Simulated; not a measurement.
# Worked example: C2H8O2Si + CH3 → C2H7O2Si + CH4

Species: C2H8O2Si `CO[SiH2]OC`, singlet; CH3 (methyl radical) `[CH3]`, doublet; C2H7O2Si `CO[SiH]OC`, doublet; CH4 (methane) `C`, singlet. A radical takes H: the energy is the difference in strength between the Si–H bond broken and the C–H bond made.

Shapes, held fixed at every level: PBE0-D4/def2-TZVP. Flexible molecules stand in one conformer, not always the lowest. Programs: an electronic-structure code. Electronic energies: no zero-point or thermal term.

At CCSD(T)/CBS estimate; 1 Eh = 2625.50 kJ/mol:

```
 species  energy (Eh)
C2H8O2Si  -520.408279
     CH3   -39.782177
C2H7O2Si  -519.744553
     CH4   -40.462061
```

Work out ΔE of the reaction at this level.


1. Products less reactants: (-519.744553) + (-40.462061) − [(-520.408279) + (-39.782177)] = -0.016158 Eh = -42.4 kJ/mol.

Other levels give -67.0 (PBE-D4/def2-TZVPP) to -40.9 kJ/mol (CCSD(T)/def2-TZVPP). No measured value is set beside it here. Open shells run unrestricted unless RO is named. The CBS estimate extrapolates MP2 from def2-TZVPP and def2-QZVPP and adds CCSD(T) − MP2 in the triple-zeta set, cores frozen.

Time and hardware: 27 of the runs behind this (inputs of 4 to 13 atoms) took 0.25 s to 3.4 min of wall time each (median 2.9 s), on 2 to 4 threads of AMD EPYC 7R13 or Intel Xeon Platinum 8259CL (where recorded), plus one NVIDIA H100 GPU for one of the runs. Some hosts and some GPUs were shared, so the times are rough. The program was a development build.
